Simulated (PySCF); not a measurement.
## Spinor energies of Ds⁸⁰⁺ (darmstadtium, charge +80)

Start: [Ar] 3d10 4s2. Calculated with PySCF 2.14 in an even-tempered Gaussian basis (15 s from 19 bohr⁻², ratio 2.8; 14 p from 24 bohr⁻², ratio 2.8; 8 d from 43 bohr⁻², ratio 2.8; 4 f from 94 bohr⁻², ratio 3): generalised Hartree-Fock with the X2C-1e Hamiltonian and a Gaussian nucleus; one run each with spin-orbit coupling (SO) switched off, then screened by Boettger's factors.

| spinor shell | electrons | ε, spin-free (eV) | ε, screened SO (eV) | weight of nominal j (screened SO) | rms radius, screened SO (bohr) |
| --- | --- | --- | --- | --- | --- |
| 1s1/2 | 2 | -189122.1 | -188866.8 | 1.000 | 0.0112 |
| 2s1/2 | 2 | -43017.8 | -42940.1 | 1.000 | 0.0458 |
| 2p1/2 | 2 | -34329.1 | -41899.5 | 1.000 | 0.0375 |
| 2p3/2 | 4 | -34329.1 | -32102.6 | 1.000 | 0.0497 |
| 3s1/2 | 2 | -15550.8 | -15529.5 | 1.000 | 0.117 |
| 3p1/2 | 2 | -13165.1 | -15063.3 | 1.000 | 0.110 |
| 3p3/2 | 4 | -13165.1 | -12582.5 | 1.000 | 0.132 |
| 3d3/2 | 4 | -11655.8 | -11922.0 | 1.000 | 0.112 |
| 3d5/2 | 6 | -11655.8 | -11476.7 | 1.000 | 0.118 |
| 4s1/2 | 2 | -7602.3 | -7597.3 | 1.000 | 0.242 |

```json
{"quantity": "E (hartree)", "spin-free": "-38107.06088", "screened SO": "-38408.87242"}
{"quantity": "M_J", "spin-free": "0", "screened SO": "0"}
{"quantity": "⟨J²⟩", "spin-free": "0.000", "screened SO": "0.000"}
{"quantity": "⟨L²⟩", "spin-free": "0.000", "screened SO": "0.425"}
{"quantity": "⟨S²⟩", "spin-free": "0.000", "screened SO": "0.425"}
```

Breit and QED terms are absent; they matter most for the inner s and p1/2 levels.

Densities and radii are taken from the X2C orbitals without a picture-change correction, which distorts them close to the nucleus.

Without spin-orbit coupling the j labels of p, d and f shells carry no meaning; the spin-free column gives the mean over the occupied spinors of each nl shell.

Run times: of two timed runs behind this, the shorter needed 8.5 s of wall time and the longer 9.6 s, on one thread of Intel Xeon Platinum 8259CL. The hosts were shared with other jobs. Work shared with other runs, such as the integrals, isn't counted.
